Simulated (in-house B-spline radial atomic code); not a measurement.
Inner levels of protactinium as electrons are removed. A shift is the extra binding of the orbital against the neutral atom ([Rn] 5f5/2(2) 6d3/2(1) 7s2). The density at the nucleus is averaged over the nuclear charge. Computed with a radial B-spline atomic code at the basis-set limit: Dirac-Hartree-Fock, jj configuration that fills j = l - 1/2 first, finite nuclei.

A number in brackets counts the electrons of a j subshell.

```tsv
ion	configuration	shift of 1s1/2 (eV)	shift of 2p1/2 (eV)	shift of 2p3/2 (eV)	radius of 1s1/2 (bohr)	radius of 2p1/2 (bohr)	radius of 2p3/2 (bohr)	Σ<r²> (bohr²)	change of density at nucleus (bohr⁻³)
Pa75+	[Ne] 3s2 3p1/2(2) 3p3/2(2)	6787.67	6594.09	6508.99	0.013874	0.046144	0.055928	0.16354	-19396.9
Pa76+	[Ne] 3s2 3p1/2(2) 3p3/2(1)	7035.69	6817.43	6719.59	0.013872	0.046101	0.055877	0.13814	-16312.4
Pa77+	[Ne] 3s2 3p1/2(2)	7285.72	7042.4	6931.63	0.013871	0.046058	0.055826	0.11313	-13193.2
Pa78+	[Ne] 3s2 3p1/2(1)	7578.79	7278.13	7169.85	0.013868	0.046056	0.055751	0.092818	-20601.9
Pa79+	[Ne] 3s2	7874.49	7515.63	7409.8	0.013866	0.046015	0.055676	0.072848	-28203.5
Pa80+	[Ne] 3s1	8138.39	7746.82	7632.95	0.013865	0.045972	0.055616	0.050564	-121811
Pa81+	[He] 2s2 2p6	8404.14	7979.42	7857.39	0.013864	0.04593	0.055556	0.028571	-216906
Pa82+	[He] 2s2 2p1/2(2) 2p3/2(3)	8979.42	8438.61	8284.39	0.013858	0.045721	0.055278	0.024604	-209412
Pa83+	[He] 2s2 2p1/2(2) 2p3/2(2)	9559.49	8901.31	8714.54	0.013852	0.045513	0.055002	0.020718	-201833
```

Run times: 10 timed runs behind this took 0.13 to 1.9 s of wall time each (median 0.21 s), on one thread (processor not recorded).
